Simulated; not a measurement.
Values are calculated unless marked as measured or tabulated.
All-electron atom: neutral meitnerium in [Rn] 5f14 6d7 7s2 (a chosen configuration; the ground configuration is not known). Code: a radial shooting solver on a logarithmic mesh with Libxc functionals. Model: scalar-relativistic Kohn-Sham, r2SCAN, spin-unpolarised, spherical densities, finite nucleus; meta-GGA in the generalised Kohn-Sham scheme; Fermi nuclear charge, rms radius 6.02 fm (estimated from 0.836 A^(1/3) + 0.57 fm); hard spherical wall at 15 bohr.

Local quantities along the radius. ELF = 1/(1 + alpha^2) is the electron localisation function; alpha = (tau - tau_W)/tau_unif compares the Pauli kinetic energy density with that of the uniform gas; r v_xc is r times the local exchange-correlation potential (hartree bohr, multiplicative part alone). tau is taken from the large components.

| r (bohr) | ELF | alpha | r v_xc |
|---|---|---|---|
| 0.001049 | 1.000 | 0.01903 | -0.2381 |
| 0.001456 | 0.999 | 0.02555 | -0.2835 |
| 0.002038 | 0.999 | 0.03693 | -0.3392 |
| 0.002829 | 0.997 | 0.05763 | -0.4021 |
| 0.003927 | 0.990 | 0.1003 | -0.4726 |
| 0.005451 | 0.962 | 0.1988 | -0.5519 |
| 0.007628 | 0.828 | 0.4551 | -0.6202 |
| 0.01059 | 0.500 | 1.001 | -0.5434 |
| 0.0147 | 0.334 | 1.411 | -0.6515 |
| 0.02041 | 0.520 | 0.9604 | -0.8039 |
| 0.02833 | 0.741 | 0.5917 | -1.008 |
| 0.03964 | 0.659 | 0.7189 | -1.077 |
| 0.05503 | 0.358 | 1.338 | -1.002 |
| 0.07639 | 0.539 | 0.9248 | -1.328 |
| 0.106 | 0.682 | 0.6836 | -1.539 |
| 0.1484 | 0.345 | 1.379 | -1.262 |
| 0.206 | 0.605 | 0.8075 | -1.765 |
| 0.2859 | 0.631 | 0.7643 | -1.742 |
| 0.3969 | 0.294 | 1.550 | -1.291 |
| 0.5555 | 0.647 | 0.7383 | -1.842 |
| 0.7711 | 0.503 | 0.9932 | -1.627 |
| 1.07 | 0.475 | 1.051 | -1.492 |
| 1.486 | 0.492 | 1.016 | -1.338 |
| 2.079 | 0.422 | 1.170 | -1.163 |
| 2.887 | 0.410 | 1.198 | -0.9912 |
| 4.007 | 0.222 | 1.873 | -0.5780 |
| 5.563 | 0.027 | 5.951 | -0.2908 |
| 7.784 | 0.000 | 45.87 | -0.1125 |

On this mesh the ELF has minima near r = 0.015, 0.055, 0.15, 0.40, 0.90 bohr, which separate the shells, and maxima near 0.034 (0.75), 0.11 (0.68), 0.24 (0.71), 0.56 (0.65), 1.3 (0.51), 2.4 (0.42).

Self-consistent cycle (total energy in hartree, residual of the potential): 1: -43587.73551, 2e+01; 2: -43594.08347, 9e+00; 3: -43594.86773, 2e+00; 4: -43594.74033, 2e-01; 5: -43594.86689, 1e-02; 6: -43594.86856, 8e-03; 7: -43594.87176, 2e-03; 8: -43594.87172, 3e-04; 9: -43594.87176, 2e-04; 10: -43594.87176, 4e-06.

The run behind this needed 0.18 s (wall time) on one thread of Intel Xeon Platinum 8488C. The host was shared with other jobs, which can slow a run.
